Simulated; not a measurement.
Consider the ligand exchange at a B–C bond: `CC(F)BF` + `C#C[SeH]` → `C#C[Se]BF` + `CCF`.

Gas-phase electronic energies from the program, PBE0-D4/def2-TZVP geometries. CBS: MP2 limit from def2 TZ/QZ plus the TZ coupled-cluster correction, frozen cores. Functionals use def2-TZVPP. B3LYP here is the variant with VWN-RPA as its local correlation; programs differ in this. For Se outer-core shells are correlated without core-valence functions, which leaves a few kJ/mol of doubt a bond. Scalar relativity is left out up to krypton. One conformer a species, not always the lowest.

| level | ΔE (kcal/mol) | difference from CCSD(T)/CBS |
| --- | --- | --- |
| PBE-D4 | -19.4 | -0.5 |
| r2SCAN-D4 | -19.3 | -0.4 |
| PBE0-D4 | -18.9 | 0.0 |
| B3LYP-D4 | -18.4 | 0.5 |
| ωB97X-V | -17.4 | 1.5 |
| ωB97M-V | -17.3 | 1.6 |
| B2PLYP | -18.8 | 0.1 |
| r2SCAN | -19.3 | -0.4 |
| PBE0 | -18.8 | 0.1 |
| B3LYP | -18.1 | 0.8 |
| SCS-MP2/def2-TZVPP | -19.3 | -0.4 |
| CCSD/def2-TZVPP | -18.1 | 0.8 |
| CCSD(T)/def2-TZVPP | -18.7 | 0.2 |
| HF/def2-QZVPP | -17.0 | 1.9 |
| SCS-MP2/def2-QZVPP | -19.3 | -0.4 |
| HF/CBS(def2) | -17.0 | 1.9 |
| CCSD(T)/CBS | -18.9 | 0 |

Largest T1 diagnostic among the species: 0.013.

In def2-TZVPP, CCSD(T) changes the Hartree–Fock value by −1.7 kcal/mol (the triples alone add −0.6 kcal/mol) and MP2 changes it by −3.2 kcal/mol.

CCSD(T)/CBS has its own doubt, a few kJ/mol and more with outer-core shells, so smaller differences from it don't rank the levels.

Wall times of runs on species here (5 to 10 atoms): PBE-D4/def2-TZVPP single point (4 runs), 1.4 to 3.3 s each; r2SCAN-D4/def2-TZVPP single point (4 runs), 2.8 to 6 s each; MP2/def2-QZVPP single point (4 runs), 8 to 27 s each; CCSD(T)/def2-TZVPP single point (4 runs), 9.5 s to 1.8 min each. They ran on 2 to 4 threads of various AMD EPYC, Arm Neoverse and Intel Xeon processors (where recorded). Some hosts were shared, and the program was a development build.
